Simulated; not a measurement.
The numbers below are computed, except where a source is named.
The californium ion Cf38+, 60 electrons, occupied as [Kr] 4d10 4f14 (the NIST ground configuration).

Level of theory: non-relativistic Kohn-Sham, LDA (Slater exchange, Perdew-Wang correlation), spin-unpolarised, spherical densities, point nucleus; relativity is left out, which matters for an element this heavy (a radial shooting solver on a logarithmic mesh with Libxc functionals).

Energy parts (eV):
total: -791830.45
kinetic: 791673.58
electron-nucleus: -1799236.82
Hartree: 227210.52
exchange-correlation: -11477.73

Orbitals (lengths in bohr, moments of r in powers of bohr):
1s: occ. 2; eigenvalue (eV) -115762.2; <1/r> 97.40
2s: occ. 2; eigenvalue (eV) -21372.44; <1/r> 23.17
2p: occ. 6; eigenvalue (eV) -20770.19; <1/r> 23.23
3s: occ. 2; eigenvalue (eV) -6396.921; <1/r> 9.196
3p: occ. 6; eigenvalue (eV) -6097.752; <1/r> 9.168
3d: occ. 10; eigenvalue (eV) -5538.403; <1/r> 9.128
4s: occ. 2; eigenvalue (eV) -2516.234; <1/r> 4.285
4p: occ. 6; eigenvalue (eV) -2374.197; <1/r> 4.221
4d: occ. 10; eigenvalue (eV) -2108.881; <1/r> 4.095
4f: occ. 14; eigenvalue (eV) -1740.870; <1/r> 3.905

The highest occupied level is 4f at -1740.9 eV. The density falls to 0.001 e/bohr^3 at r = 1.00 bohr.

Time and hardware: the run behind this took 0.09 s of wall time on one thread (processor not recorded).
